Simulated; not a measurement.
Species: the scandium ion Sc+. Configuration: [Ar] 4s2 (not the ground configuration).

All-electron calculation, scalar-relativistic Kohn-Sham, PBE, spin-polarised, spherical densities, finite nucleus; Fermi nuclear charge, rms radius 3.4776 fm. Program: a radial shooting solver on a logarithmic mesh with Libxc functionals.

Energy parts (hartree):
total: -763.74701
kinetic: 769.58205
electron-nucleus: -1805.41021
Hartree: 310.57417
exchange-correlation: -38.49302

Orbitals (lengths in bohr, moments of r in powers of bohr):
1s: occ. 2; eigenvalue (hartree) -162.0661; <1/r> 20.77
2s: occ. 2; eigenvalue (hartree) -17.93350; <1/r> 4.296
2p: occ. 6; eigenvalue (hartree) -14.76774; <1/r> 4.198
3s: occ. 2; eigenvalue (hartree) -2.48206; <1/r> 1.321
3p: occ. 6; eigenvalue (hartree) -1.68448; <1/r> 1.197
4s: occ. 2; eigenvalue (hartree) -0.41543; <1/r> 0.4133

The highest occupied level is 4s at -11.305 eV. The density falls to 0.001 e/bohr^3 at r = 4.55 bohr. Summed over all electrons, <r^2> = 35.38 bohr^2, which gives a Langevin (diamagnetic) susceptibility term of -28 x 10^-6 cm^3/mol.

The run behind this took 0.12 s on one thread (processor not recorded).
